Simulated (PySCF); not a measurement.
Compound: C5H12ClFSi2.
Structure used (GFN2-xTB), in Å, numbered top down from 1:
```
atom  x, y, z in Å
C1    -3.0782    0.4659    0.3509
C2    -1.9505   -0.4619   -0.0797
C3    -0.6441   -0.1513    0.6454
Si4    0.2067    1.5062    0.0991
Si5    1.7023   -0.0785   -0.7287
C6     3.4734   -0.2435   -0.0264
Cl7    4.5173    0.9449   -0.8566
C8     0.4608   -1.1783    0.2980
F9     1.0629   -1.6392    1.4664
H10   -3.9940    0.2290   -0.1857
H11   -2.8189    1.5026    0.1502
H12   -3.2688    0.3631    1.4168
H13   -2.2446   -1.4955    0.1266
H14   -1.7953   -0.3751   -1.1589
H15   -0.8379   -0.2087    1.7198
H16    0.5294    2.3763    1.2364
H17   -0.6019    2.2888   -0.8430
H18    1.7720   -0.5080   -2.1336
H19    3.9162   -1.2225   -0.1970
H20    3.5275   -0.0231    1.0367
H21    0.0566   -2.0741   -0.1824
```

NICS is the negative of the GIAO shielding at a point without a nucleus: at the ring centre (0) and 1 Å above and below it (1); zz is the component along the ring normal. Level: GIAO PBE0/pcSseg-1 (PySCF, non-relativistic, gas phase) on the GFN2-xTB geometry, one conformer.

Ring bond lengths (Å), with Mayer bond orders in brackets: C3–Si4 1.942 (0.88), Si4–Si5 2.331 (0.93), Si5–C8 1.951 (0.83), C8–C3 1.548 (0.96).

Problem. Give the NICS values of each ring in ppm.

Solution. 
```
         ring                                                type  NICS(0)  NICS(1), two faces  NICS(1)zz, two faces  rms pucker (Å)  centre to ring atoms, mean (Å)
C3–Si4–Si5–C8  4-membered ring with 2 Si; formal bonds all single      1.9          0.7 / -1.8             8.1 / 4.0            0.07                            1.36
```

Problem. What do they say, and how far can they be read as aromaticity?

Solution. 
- C3–Si4–Si5–C8: mean NICS(1)zz 6.0 ppm, deshielded. C3, Si4, Si5, C8 have four or more neighbours; no verdict on aromaticity is drawn. The two faces differ by 4.1 ppm, so no symmetry operation interchanges them.

Problem. What field does 1 T along the ring normal induce along that normal at the first NICS(1) probe listed for ring C3–Si4–Si5–C8, 1 Å off the ring?

Solution. NICSzz × B0 = 8.1 ppm × 1 T = 8 μT, along the applied field.

The run took 2.1 min of wall time (grids of density and orbitals included) on Arm Neoverse N1, one thread, shared host with 64 logical CPUs at a one-minute load of 62, and the process peaked at 1.1 GiB of memory. This is the whole shielding run at PBE0/pcSseg-1, SCF included.
